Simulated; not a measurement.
Reaction (cleavage of the Ge–Si bond): `[CH3][Ge]([OH])([OH])[SiH3]` + HCl → `[CH3][Ge]([OH])([OH])[Cl]` + SiH₄

Gas-phase electronic energies from the program, PBE0-D4/def2-TZVP geometries. CCSD(T)/CBS adds triple-zeta CCSD(T) − MP2 to the extrapolated MP2 energy (def2 sets, frozen cores). This one scheme is used for every species. Functionals use def2-TZVPP. B3LYP here is the variant with VWN-RPA as its local correlation; programs differ in this. For Ge outer-core shells are correlated without core-valence functions, which leaves a few kJ/mol of doubt a bond. Scalar relativity is left out up to krypton. Each species was taken in one conformer, which may not be the lowest.

| level | ΔE (kcal/mol) | difference from CCSD(T)/CBS |
| --- | --- | --- |
| PBE-D4 | -17.2 | 2.3 |
| r2SCAN-D4 | -20.3 | -0.8 |
| PBE0-D4 | -18.7 | 0.8 |
| B3LYP-D4 | -19.8 | -0.3 |
| ωB97X-V | -20.7 | -1.2 |
| ωB97M-V | -20.9 | -1.4 |
| B2PLYP | -21.0 | -1.5 |
| PBE | -17.6 | 1.9 |
| r2SCAN | -20.5 | -1.0 |
| PBE0 | -19.1 | 0.4 |
| B3LYP | -20.3 | -0.8 |
| HF/def2-TZVPP | -25.9 | -6.4 |
| MP2/def2-TZVPP | -21.4 | -1.9 |
| SCS-MP2/def2-TZVPP | -21.8 | -2.3 |
| CCSD/def2-TZVPP | -20.3 | -0.8 |
| CCSD(T)/def2-TZVPP | -19.9 | -0.4 |
| HF/def2-QZVPP | -25.9 | -6.4 |
| MP2/def2-QZVPP | -21.1 | -1.6 |
| SCS-MP2/def2-QZVPP | -21.7 | -2.2 |
| HF/CBS(def2) | -26.0 | -6.5 |
| MP2/CBS(def2) | -20.9 | -1.4 |
| CCSD/CBS(def2) | -19.9 | -0.4 |
| CCSD(T)/CBS | -19.5 | 0 |

Largest T1 diagnostic among the species: 0.012.

From PBE to PBE0 (25 % exact exchange), in def2-TZVPP and without D4, ΔE moves by −1.5 kcal/mol. In def2-TZVPP, CCSD(T) changes the Hartree–Fock value by +6.0 kcal/mol (the triples alone add +0.4 kcal/mol) and MP2 changes it by +4.5 kcal/mol.

CCSD(T)/CBS has its own doubt, a few kJ/mol and more with outer-core shells, so smaller differences from it don't rank the levels.

Wall times of runs on species here (2 to 13 atoms): PBE0-D4/def2-TZVPP single point (4 runs), 0.2 to 5.5 s each on 2 to 4 threads, plus one NVIDIA H100 GPU for one of the runs; PBE0-D4/def2-TZVP relaxation (4 runs), 0.65 to 54 s each on 2 to 4 threads, plus one NVIDIA H100 GPU for one of the runs. The processor was AMD EPYC 7R13 (where recorded). Some hosts and some GPUs were shared, so the times are rough. The program was a development build.
